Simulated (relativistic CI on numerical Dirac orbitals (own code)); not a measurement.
**Energy levels of Lr XXXIII**

These numbers are calculated, not measured: Dirac-Coulomb-Breit CI, separate exchange-only KLI orbitals for each configuration, model QED (radiative potential, 1s self-energy scaled to tabulated hydrogen-like ionisation energies), unscaled Slater integrals (own radial code, finite nucleus).

CI space (outside the closed core [Kr] 4d10 4f14): 5s²5p⁶5d³, 5s²5p⁶5d²5f, 5s²5p⁵5d⁴, 5s²5p⁶5d²5g, 5s²5p⁶5d²6s, 5s5p⁶5d⁴, 5s²5p⁶5d5f6s, 5s²5p⁶5d²6p, 5s5p⁶5d³5f, 5s²5p⁶5d6s6p, 5s²5p⁶5d5f², 5s²5p⁶5f³, 5s²5p⁶5f²5g, 5s²5p⁶5f²6s, 5s²5p⁶5f²6p, 5s²5p⁶5d5g², 5s²5p⁶5f5g², 5s²5p⁶5g³, 5s²5p⁶5g²6s, 5s²5p⁶5g²6p, 5s²5p⁶5d6s², 5s²5p⁶5f6s², 5s²5p⁶5g6s², 5s²5p⁶6s²6p, 5p⁶5d⁵, 5p⁵5d⁶, 5s²5p⁶5d5f6p, 5s²5p⁶5f5g6p, 5s²5p⁶5f6s6p, 5s²5p⁶5f6p². Double excitations out of closed p, d and f shells are left out; levels of such configurations are missing from the list, as are those of other unlisted configurations, and high levels can miss mixing partners. These lack a partner that the ground configuration has and come out too high: 5s5p⁶5d³5f.

The lowest level is 5s²5p⁶5d³ ⁴F3/2, with 43 % of that term; Hund's rules for 5s²5p⁶5d³ give ⁴F with J = 3/2, in agreement.

| No. | Configuration | Term | J | E (cm⁻¹) | % | Landé g | Lifetime (s) |
| --- | --- | --- | --- | --- | --- | --- | --- |
| 1 | 5s²5p⁶5d³ | ⁴F | 3/2 | 0 | 43 | 0.738 |  |
| 2 | 5s²5p⁶5d³ | ⁴F | 5/2 | 169513 | 81 | 1.061 | 8.99e-06 |
| 3 | 5s²5p⁶5d³ | ⁴P | 3/2 | 181777 | 38 | 1.172 | 1.15e-05 |
| 4 | 5s²5p⁶5d³ | ⁴P | 1/2 | 194156 | 57 | 1.808 | 3.01e-05 |
| 5 | 5s²5p⁶5d³ | ²G | 7/2 | 195115 | 50 | 1.042 | 2.30e-03 |
| 6 | 5s²5p⁶5d³ | ²H | 9/2 | 196398 | 47 | 1.038 | 7.25e+01 |
| 7 | 5s²5p⁶5d³ | ²D | 5/2 | 247358 | 46 | 1.235 | 9.68e-05 |
| 8 | 5s²5p⁶5d³ | ⁴F | 7/2 | 359759 | 68 | 1.131 | 5.07e-06 |
| 9 | 5s²5p⁶5d³ | ⁴F | 9/2 | 372706 | 50 | 1.137 | 8.67e-06 |
| 10 | 5s²5p⁶5d³ | ⁴P | 3/2 | 379326 | 40 | 1.111 | 4.45e-06 |
| 11 | 5s²5p⁶5d³ | ²P | 1/2 | 386184 | 57 | 1.523 | 6.69e-06 |
| 12 | 5s²5p⁶5d³ | ⁴P | 5/2 | 388992 | 43 | 1.313 | 8.08e-06 |
| 13 | 5s²5p⁶5d³ | ²H | 11/2 | 396404 | 100 | 1.088 | 2.17e-05 |
| 14 | 5s²5p⁶5d³ | ²D | 5/2 | 410779 | 44 | 1.090 | 1.37e-05 |
| 15 | 5s²5p⁶5d³ | ²F | 7/2 | 412918 | 77 | 1.088 | 1.70e-05 |
| 16 | 5s²5p⁶5d³ | ²D | 3/2 | 455297 | 81 | 0.878 | 9.10e-06 |
| 17 | 5s²5p⁶5d³ | ²G | 9/2 | 561420 | 49 | 1.170 | 4.35e-06 |
| 18 | 5s²5p⁶5d³ | ²P | 3/2 | 588486 | 43 | 1.152 | 4.16e-06 |
| 19 | 5s²5p⁶5d³ | ²D | 5/2 | 611585 | 58 | 1.172 | 3.53e-06 |
| 20 | 5p⁵5d⁴(3P) | ⁴P° | 3/2 | 1089713 | 21 | 1.448 | 1.22e-10 |
| 21 | 5p⁵5d⁴(5D) | ⁶D° | 5/2 | 1236727 | 27 | 1.499 | 1.16e-10 |
| 22 | 5p⁵5d⁴(5D) | ⁴P° | 1/2 | 1260575 | 28 | 1.771 | 5.80e-11 |
| 23 | 5p⁵5d⁴(3P) | ⁴D° | 7/2 | 1261772 | 23 | 1.290 | 1.16e-10 |
| 24 | 5p⁵5d⁴(3F) | ⁴F° | 9/2 | 1264555 | 29 | 1.219 | 1.46e-10 |
| 25 | 5p⁵5d⁴(3P) | ²D° | 3/2 | 1265893 | 26 | 1.288 | 1.26e-10 |
| 26 | 5p⁵5d⁴(3F) | ⁴G° | 11/2 | 1281843 | 32 | 1.161 | 2.67e-10 |
| 27 | 5p⁵5d⁴(1G) | ²G° | 7/2 | 1283879 | 23 | 1.078 | 1.01e-10 |
| 28 | 5p⁵5d⁴(3G) | ⁴F° | 5/2 | 1297477 | 25 | 1.050 | 9.89e-11 |
| 29 | 5p⁵5d⁴(3F) | ⁴D° | 3/2 | 1304216 | 23 | 1.427 | 1.02e-10 |
| 30 | 5p⁵5d⁴(3F) | ⁴D° | 5/2 | 1315155 | 25 | 1.256 | 7.79e-11 |
| 31 | 5p⁵5d⁴(3F) | ²G° | 9/2 | 1326529 | 30 | 1.133 | 3.15e-10 |
| 32 | 5p⁵5d⁴(3F) | ⁴F° | 7/2 | 1332407 | 25 | 1.149 | 2.01e-10 |
| 33 | 5p⁵5d⁴(3H) | ⁴G° | 5/2 | 1351980 | 33 | 0.823 | 4.09e-12 |
| 34 | 5p⁵5d⁴(5D) | ⁴D° | 1/2 | 1381417 | 33 | 0.758 | 1.63e-12 |
| 35 | 5p⁵5d⁴(1F) | ²D° | 3/2 | 1382228 | 32 | 0.819 | 2.50e-12 |
| 36 | 5p⁵5d⁴(5D) | ⁶D° | 7/2 | 1415848 | 30 | 1.359 | 8.08e-11 |
| 37 | 5p⁵5d⁴(5D) | ⁶D° | 9/2 | 1418642 | 31 | 1.264 | 2.04e-10 |
| 38 | 5p⁵5d⁴(5D) | ⁶D° | 3/2 | 1429830 | 22 | 1.470 | 4.81e-11 |
| 39 | 5p⁵5d⁴(5D) | ⁴P° | 1/2 | 1432565 | 31 | 1.487 | 1.35e-10 |
| 40 | 5p⁵5d⁴(3F) | ⁴G° | 11/2 | 1437627 | 31 | 1.203 | 2.40e-10 |
| 41 | 5p⁵5d⁴(3G) | ⁴F° | 5/2 | 1444124 | 25 | 1.311 | 1.29e-10 |
| 42 | 5p⁵5d⁴(3D) | ⁴D° | 7/2 | 1447400 | 30 | 1.144 | 5.15e-11 |
| 43 | 5p⁵5d⁴(3G) | ⁴H° | 13/2 | 1453455 | 46 | 1.157 | 1.58e-10 |
| 44 | 5p⁵5d⁴(3F) | ⁴D° | 5/2 | 1454664 | 38 | 1.296 | 2.93e-11 |
| 45 | 5p⁵5d⁴(3G) | ⁴F° | 7/2 | 1458796 | 27 | 1.186 | 6.57e-11 |
| 46 | 5s²5p⁵5d⁴ | ⁴G° | 11/2 | 1459478 | 30 | 1.170 | 2.68e-10 |
| 47 | 5p⁵5d⁴(3D) | ⁴P° | 3/2 | 1459551 | 29 | 1.338 | 6.14e-11 |
| 48 | 5p⁵5d⁴(3H) | ⁴H° | 9/2 | 1459818 | 26 | 1.159 | 6.96e-11 |
| 49 | 5s²5p⁵5d⁴ | ²D° | 5/2 | 1464528 | 20 | 1.137 | 1.19e-10 |
| 50 | 5p⁵5d⁴(1I) | ²K° | 15/2 | 1466457 | 51 | 1.129 | 4.16e-03 |
| 51 | 5p⁵5d⁴(1I) | ²H° | 9/2 | 1468756 | 34 | 1.077 | 5.46e-11 |
| 52 | 5p⁵5d⁴(3P) | ⁴D° | 7/2 | 1474590 | 26 | 1.152 | 4.18e-11 |
| 53 | 5p⁵5d⁴(1G) | ²H° | 11/2 | 1479727 | 50 | 1.084 | 3.26e-11 |
| 54 | 5p⁵5d⁴(1G) | ²G° | 9/2 | 1480804 | 32 | 1.146 | 6.39e-11 |
| 55 | 5p⁵5d⁴(1G) | ²F° | 5/2 | 1482949 | 40 | 1.004 | 5.83e-11 |
| 56 | 5p⁵5d⁴(1I) | ²I° | 13/2 | 1492099 | 54 | 1.103 | 3.28e-10 |
| 57 | 5p⁵5d⁴(3F) | ⁴F° | 3/2 | 1495966 | 35 | 0.922 | 2.51e-11 |
| 58 | 5p⁵5d⁴(3H) | ⁴G° | 7/2 | 1496427 | 23 | 1.150 | 2.00e-11 |
| 59 | 5d²(3F)5f | ²G° | 7/2 | 1510359 | 32 | 0.923 | 3.22e-11 |
| 60 | 5p⁵5d⁴(3F) | ⁴G° | 11/2 | 1510372 | 49 | 1.174 | 9.36e-11 |
| 61 | 5d²(3F)5f | ⁴I° | 9/2 | 1513640 | 39 | 0.885 | 2.53e-11 |
| 62 | 5p⁵5d⁴(3D) | ²D° | 3/2 | 1518276 | 27 | 1.096 | 1.93e-11 |
| 63 | 5p⁵5d⁴(3F) | ⁴D° | 1/2 | 1523451 | 60 | 0.624 | 8.54e-11 |
| 64 | 5p⁵5d⁴(1G) | ²F° | 5/2 | 1524451 | 31 | 1.136 | 1.89e-11 |
| 65 | 5p⁵5d⁴(3H) | ²H° | 9/2 | 1525186 | 25 | 1.097 | 2.01e-11 |
| 66 | 5p⁵5d⁴(1D) | ²D° | 3/2 | 1532853 | 24 | 1.211 | 1.62e-11 |
| 67 | 5p⁵5d⁴(3P) | ²D° | 5/2 | 1532888 | 23 | 1.170 | 4.67e-11 |
| 68 | 5p⁵5d⁴(3P) | ⁴D° | 7/2 | 1539233 | 28 | 1.147 | 4.24e-11 |
| 69 | 5p⁵5d⁴(5D) | ⁴F° | 3/2 | 1547588 | 30 | 0.906 | 2.74e-12 |
| 70 | 5p⁵5d⁴(1G) | ²H° | 11/2 | 1548570 | 47 | 1.093 | 3.10e-11 |

Energies count from the lowest computed level; ° marks odd parity; lifetimes are radiative, by E1, M1, E2, M2, E3 decay to levels of this space only. Percentages are summed over parent terms; the parents shown are those of the largest component, closed shells are left out there.

The mean weight of the leading LS term, summed over parents, in these 70 levels is 38 %, and that of the leading jj configuration (from the same eigenvectors) 93 %, so jj coupling describes them better and the LS labels are nominal.

At this charge energies of transitions that change n are usually good to better than 1 %, and those within a shell (Δn = 0) to a few per cent. Terms inside the open d or f shell come out 10 to 20 % too wide with unscaled integrals.

LS names give the leading component of a level, which can be under half, so a name can repeat, a term be missing and a line seem to break the LS rules.

Run time: the calculation behind this took 2.2 s of wall time on one thread of Intel Xeon 6975P-C (Granite Rapids). The host was shared with other jobs, which can slow a run.
